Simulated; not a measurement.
Q: Species: Pa VIII. Configuration: [Xe] 4f14 5d8 6s2 6p4 7s2 (not the ground configuration). Method: scalar-relativistic Kohn-Sham, LDA (Slater exchange, Perdew-Wang correlation), spin-unpolarised, spherical densities, finite nucleus; Fermi nuclear charge, rms radius 5.6995 fm; computed with a radial shooting solver on a logarithmic mesh with Libxc functionals. Some entries of the table are withheld. Estimate them.

| orbital | occ. | eigenvalue (hartree) | <1/r> (bohr^-1) |
|---|---|---|---|
| 1s | 2 | -4149.844 | 120.1 |
| 2s | 2 | -776.3851 | 28.31 |
| 2p | 6 | -648.8678 | (1) |
| 3s | 2 | -198.5137 | 10.45 |
| 3p | 6 | -162.9937 | 9.179 |
| 3d | 10 | -131.4970 | 8.530 |
| 4s | 2 | -53.35622 | 4.560 |
| 4p | 6 | -41.73034 | 4.024 |
| 4d | 10 | -29.81402 | 3.637 |
| 4f | 14 | -17.11318 | 3.294 |
| 5s | 2 | -14.94175 | (2) |
| 5p | 6 | -11.29491 | 1.798 |
| 5d | 8 | -7.36299 | 1.516 |
| 6s | 2 | -5.06045 | (3) |
| 6p | 4 | -3.95365 | 0.8391 |
| 7s | 2 | -2.35682 | (4) |

A: 
(1) 2p <1/r> (bohr^-1): 23.81
(2) 5s <1/r> (bohr^-1): 2.068
(3) 6s <1/r> (bohr^-1): 0.9781
(4) 7s <1/r> (bohr^-1): 0.5209

The calculation behind this took 0.2 s of wall time on one thread (processor not recorded).
